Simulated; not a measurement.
Spin states of HO (charge +1) ([OH+]). Each multiplicity (1, 3) was relaxed separately from this start (or a copy with other small noise):

```xyz
2

O      0.5237     0.0099    -0.0153
H     -0.5237    -0.0099     0.0153
```

Charge 1. Energies are electronic, without zero-point terms. Runs at multiplicity 5 are not shown (unconverged, doubtful or too high), so this orders the listed states alone. The multiplicity alone is fixed; the spatial state is the one that the search reached.

Results with r2SCAN/def2-TZVP (unrestricted):

```csv
state,ΔE (kcal/mol),<S²>,point group,bonding,Hessian
broken-symmetry M_S = 0 state,16.8,1.01,C∞v,same bonds,minimum
triplet,0.0,2.01,C∞v,same bonds,minimum
```

- broken-symmetry M_S = 0 state: Bonds (Å): O1–H2 1.037.
- triplet: Bonds (Å): O1–H2 1.038.

broken-symmetry M_S = 0 state: With <S²> = 1.01, this M_S = 0 solution mixes singlet and triplet and is not a pure singlet.
